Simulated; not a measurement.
The gradient vanishes at this geometry of C2H8Ge2 (drawn as [GeH3]/[CH]=[CH]/[GeH3]) (point group C2h).

```xyz
12

Ge     2.2749    -0.4698     0.6203
C      0.3579    -0.5321     0.1960
C     -0.3582     0.5312    -0.1950
Ge    -2.2750     0.4700    -0.6204
H      2.7646    -1.8774     1.0365
H      3.0832     0.0024    -0.6134
H      2.5362     0.5206     1.7818
H     -0.1299    -1.5100     0.2937
H      0.1299     1.5090    -0.2926
H     -2.5367    -0.5258    -1.7772
H     -2.7615     1.8764    -1.0440
H     -3.0856     0.0055     0.6147
```
Charge 0, spin multiplicity 1.

Is this stationary point a minimum or a saddle point for PBE/def2-TZVP, restricted as run? Give the evidence from the Hessian.

Saddle of order 2, 138i, 93i cm⁻¹. Harmonic wavenumbers (cm⁻¹): 138i, 93i, 122, 136, 175, 470 (the lowest ones). The lowest imaginary mode moves mainly H8, H9, H5, H11, H7. Stepping along it and relaxing lowers the energy by 0.090 eV: the bonds are kept (that point against this one: another conformation, C–C–Ge–H torsions 0/120° against 59/60/180°), and the point group is then C2h (minimum).
